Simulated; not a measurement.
Species: C₄H₈OSi, net charge 0, singlet state. SMILES: C=C(C)C(=O)[SiH3]

Atoms: C1, C2, C3, C4, O5, Si6, H7, H8, H9, H10, H11, H12, H13, H14. Bonds: C1-C2, C1-H7, C1-H8, C2-C3, C2-C4, C3-H9, C3-H10, C3-H11, C4-O5, C4-Si6, Si6-H12, Si6-H13, Si6-H14.

Optimised bond lengths (Å) and angles (degrees) of the s-cis conformer (C1=C2 and C4=O5 on the same side of the C2-C4 bond) at several levels: HF/def2-TZVP with the program; B3LYP-D3(BJ)/def2-TZVP with the program; PBE0/def2-TZVP with the program.

| coordinate | HF/def2-TZVP | B3LYP-D3(BJ)/def2-TZVP | PBE0/def2-TZVP |
|---|---|---|---|
| C1-C2 | 1.318 | 1.333 | … |
| C1-H7 | 1.073 | 1.082 | … |
| C1-H8 | 1.075 | 1.083 | … |
| C2-C3 | 1.506 | 1.502 | … |
| C2-C4 | 1.511 | 1.504 | … |
| C3-H9 | 1.086 | 1.093 | … |
| C3-H10 | 1.081 | 1.089 | … |
| C4-O5 | 1.193 | 1.217 | … |
| C2-C1-H7 | 120.7 | 120.2 | … |
| C2-C1-H8 | 121.6 | 121.7 | 121.7 |

Q: Complete the blanks.

A: 
- C1-C2, PBE0/def2-TZVP: 1.331
- C1-H7, PBE0/def2-TZVP: 1.084
- C1-H8, PBE0/def2-TZVP: 1.084
- C2-C3, PBE0/def2-TZVP: 1.495
- C2-C4, PBE0/def2-TZVP: 1.500
- C3-H9, PBE0/def2-TZVP: 1.095
- C3-H10, PBE0/def2-TZVP: 1.090
- C4-O5, PBE0/def2-TZVP: 1.212
- C2-C1-H7, PBE0/def2-TZVP: 119.9
